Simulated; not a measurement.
Results of a calculation; reference values are marked as such.
Species: I3+. Configuration: [Kr] 4d10 5s2 5p2.

Code: a radial shooting solver on a logarithmic mesh with Libxc functionals. Model: Dirac Kohn-Sham, BLYP, spin-unpolarised, spherical densities, point nucleus; open shells fill j = l - 1/2 first.

Energy parts (eV):
part                       energy
total                 -193678.734
kinetic                205316.196
electron-nucleus      -469122.417
Hartree                 75061.143
exchange-correlation    -4933.657

Orbitals (lengths in bohr, moments of r in powers of bohr; r(90%) holds 90 % of the orbital's charge):
orbital,occ.,eigenvalue (eV),r(90%),<r^2>
1s1/2,2,-32997.99,0.0490,0.001005
2s1/2,2,-5123.672,0.181,0.01613
2p1/2,2,-4809.559,0.162,0.01193
2p3/2,4,-4510.671,0.169,0.01321
3s1/2,2,-1059.371,0.462,0.1127
3p1/2,2,-929.5012,0.457,0.1074
3p3/2,4,-873.2661,0.474,0.1155
3d3/2,4,-644.3579,0.450,0.09723
3d5/2,6,-632.5303,0.455,0.09957
4s1/2,2,-211.9594,1.07,0.6180
4p1/2,2,-166.6203,1.13,0.6794
4p3/2,4,-155.6210,1.17,0.7297
4d3/2,4,-82.6936,1.39,0.9683
4d5/2,6,-80.9629,1.40,0.9920
5s1/2,2,-46.1170,2.63,3.765
5p1/2,2,-35.0021,3.01,4.845
5p3/2,0,-33.5578,3.11,5.181

The highest occupied level is 5p1/2 at -35.002 eV. The density falls to 0.001 e/bohr^3 at r = 3.63 bohr.

Run time: the run behind this took 0.1 s of wall time on one thread (processor not recorded).
